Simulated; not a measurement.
```xyz
15

C    -0.584   -1.723    0.929
Ga   -0.326   -0.122   -0.201
C    -1.065    1.679    0.180
N     1.813    0.150   -0.092
O    -0.106   -0.524   -1.991
H    -1.631   -2.035    0.921
H     0.007   -2.562    0.553
H    -0.306   -1.541    1.971
H    -0.637    2.439   -0.481
H    -2.148    1.693    0.035
H    -0.874    1.982    1.213
H     2.135    1.090    0.106
H     2.011   -0.070   -1.065
H     2.312   -0.499    0.504
H    -0.601    0.044   -2.582
```

Total charge 0; spin multiplicity 1.

Task: List the PBE/def2-TZVPP orbital energies in eV. (Estimate.)

Result: the program gave: Occupied: -10092.00, -1231.88, -1091.58, -1091.50, -1091.49, -508.51, -381.69, -267.83, -267.73, -141.75, -96.33, -96.14, -96.08, -22.99, -22.73, -18.45, -18.36, -18.31, -18.26, -18.18, -16.11, -15.86, -13.04, -13.02, -10.88, -9.39, -9.08, -8.97, -8.83, -8.77, -7.56, -6.37, -5.99, -5.45. Lowest empty: -0.63, 0.46, 1.04, 1.17, 1.80, 1.94, 2.18, 2.47.
